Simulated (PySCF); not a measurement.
Predicted microwave data (PySCF, PBE0-D3(BJ)/def2-SVP geometry optimisation, gas phase) for one isomer of C4H5BF2:

| Quantity | Value |
| --- | --- |
| Rotational constants | A = 5751, B = 1714, C = 1343 MHz |
| Dipole components | \|μa\| = 2.32 D, \|μb\| = 0.19 D, \|μc\| = 0.00 D |
| Inertial defect | -6.43 u·Å² |
| κ | -0.83 |

Task: Which candidate fits, each taken in the one conformer that was computed?
A. `FB(F)C1=CCC1`
B. `[F:1][B:2]([F:3])[CH2:4][C:5]1=[CH:6][CH2:7]1` with F1–B2–C4–C5 -117°, B2–C4–C5–C6 104°
C. `[CH2:1]=[CH:2]/[CH:3]=[CH:4]\[B:5]([F:6])[F:7]` with C1–C2–C3–C4 180°

Result: A. It is FB(F)C1=CCC1, an asymmetric top, point group Cs. The candidates at the same level (rigid rotor, commonest isotopes):

| SMILES | A (MHz) | B (MHz) | C (MHz) | μa (D) | μb (D) | μc (D) | Δ (u·Å²) | point group | rotor |
| --- | --- | --- | --- | --- | --- | --- | --- | --- | --- |
| FB(F)C1=CCC1 | 5751 | 1714 | 1343 | 2.32 | 0.19 | 0.00 | -6.43 | Cs | asymmetric top |
| FB(F)CC1=CC1 | 5273 | 1603 | 1403 | 0.47 | 1.04 | 0.88 | -50.93 | C1 | asymmetric top |
| C=C/C=C\B(F)F | 6840 | 1349 | 1127 | 2.20 | 0.85 | 0.00 | -0.01 | – | near-prolate asymmetric top |

`FB(F)CC1=CC1` has A 8 % too low; `C=C/C=C\B(F)F` has B 21 % too low. In the right answer the mirror of this Cs structure is the ab plane, so μc vanishes by symmetry. No structure here is proved a minimum.

Run times: 3 timed runs behind this (PBE0-D3(BJ)/def2-SVP geometry optimisation; inputs of 12 atoms) took 36 to 82 s of wall time each, on one thread of Arm Neoverse N1 or Arm Neoverse V2 (where recorded). Some hosts were shared with other jobs, which can slow a run.
